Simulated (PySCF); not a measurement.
Screening by computed properties: pick the candidate that meets the target.

All species are isolated and taken at one optimised geometry, non-relativistic unless stated; the electronic structure was computed with PySCF and density fitting.

Dipoles, sizes and rotational constants follow the conformer. The torsions of the flexible species, by atom-mapped SMILES:
- `[CH3:1][N:2]([CH3:3])[SiH:4][OH:5]`: C1–N2–Si4–O5 178°, H–O5–Si4–N2 -173°
- `[CH2:1]/[CH:2]=[CH:3]\[NH:4][C:5]([CH3:6])=[O:7]`: C2–C3–N4–C5 180°, C3–N4–C5–C6 180°
- `[O:1]=[S:2](=[O:3])([OH:4])[C:5]1[CH2:6][CH2:7]1`: O1–S2–C5–C6 171°, H–O4–S2–O1 16°

**Question.** Wanted: smallest rotational constant below 1.5 GHz (GFN2-xTB) and isotropic g value above 2.0025 (unrestricted B3LYP/pcH-1, mean-field spin–orbit), at GFN2-xTB geometries. Which candidate meets both?
A. `O=S(=O)(O)[C]1CC1` [radical]
B. `CN(C)[SiH]O` [radical]
C. `[CH2]C(F)=C(F)F` [radical]
D. `[CH2]/C=C\NC(C)=O` [radical]

**Answer.** D. Computed values:
```csv
species,smallest rotational constant,isotropic g value
[CH2]/C=C\NC(C)=O [radical],1.168 GHz,2.00279
O=S(=O)(O)[C]1CC1 [radical],1.788 GHz,2.00266
[CH2]C(F)=C(F)F [radical],2.045 GHz,2.00333
CN(C)[SiH]O [radical],2.167 GHz,2.00229
```

Timing: 4 timed runs behind this (inputs of 8 to 15 atoms) needed 19 to 76 s of wall time each, on one thread of various Arm Neoverse processors. The hosts were shared with other jobs, which can slow a run.
